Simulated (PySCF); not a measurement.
**Electron correlation in Li+ (lithium, charge +1)**

1s2, closed-shell 1S. Calculation: PySCF 2.14, in x2c-QZVPPall (6s4p2d1f, 35 functions); scalar relativity by spin-free X2C-1e. Frozen: nothing; 2 electrons correlated.

With two correlated electrons CCSD is exact within the correlated space (frozen core and kept virtual orbitals).

```
level  correlation energy (mhartree)
 CCSD                         -22.15
```

Diagnostics: T1 = 0.0022, D1 = 0.0031, largest double amplitude 0.019.

Cost of the coupled-cluster step: roughly 0.09 core-seconds, for 2 correlated electrons.

This basis was not built for core-valence correlation, so the inner-shell part is incomplete.
